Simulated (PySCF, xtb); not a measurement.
In(F)(Cl)2(SH2) (Cl₂FH₂InS), SMILES S.[Cl][In]([Cl])[F] (of its parts, which are bonded in the computed structure), neutral, multiplicity 1.

Harmonic wavenumbers (cm⁻¹) from GFN2-xTB (xtb) at its own minimum, in rising order: 42, 66, 73, 82, 113, 132, 170, 275, 322, 324, 414, 455, 1106, 2384, 2393.

Q: What does PySCF with B3LYP-D3(BJ)/def2-SVP give at its own minimum? (Estimate from the structure and the level; the computed values follow.)

A: 54, 71, 86, 115, 141, 183, 201, 343, 386, 454, 490, 587, 1195, 2615, 2669. Paired by order, the mean absolute difference is 83 cm⁻¹ and the zero-point energies are 11.9 and 13.7 kcal/mol.
